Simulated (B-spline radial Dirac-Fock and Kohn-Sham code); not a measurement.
Electron momentum distribution of Lr⁹²⁺: Compton profiles

System: the Lr⁹²⁺ ion in the configuration [Ne] 3s1.

Method: the impulse approximation on Dirac-Fock orbitals of the configuration average with a finite nucleus. Computed with a radial atomic solver. pz is in atomic units of momentum; subshell profiles are per electron, for a selection of subshells; open shells are spread over both j values by their weights.

```
 pz   J total   J 2s1/2   J 2p3/2   J 3s1/2
  7    0.1519    0.0198    0.0130    0.0274
 10    0.1370    0.0179    0.0129    0.0170
 15    0.1158    0.0140    0.0123   0.00659
 20   0.09969    0.0100    0.0113   0.00407
 30   0.07011   0.00414   0.00811   0.00346
 40   0.04490   0.00147   0.00497   0.00157
 60   0.01899  0.000526   0.00151  0.000183
100  0.005682  0.000406  0.000149  0.000114
```

Question: What is the peak value J(0), and which subshell contributes most to it?

Answer: J(0) = 0.1731. The 2p3/2 subshell gives the largest part, 30 %.

Mean momentum ⟨p⟩ by subshell (a.u.): 1s1/2 142, 2s1/2 50.8, 2p1/2 64.9, 2p3/2 48.1, 3s1/2 26.9.
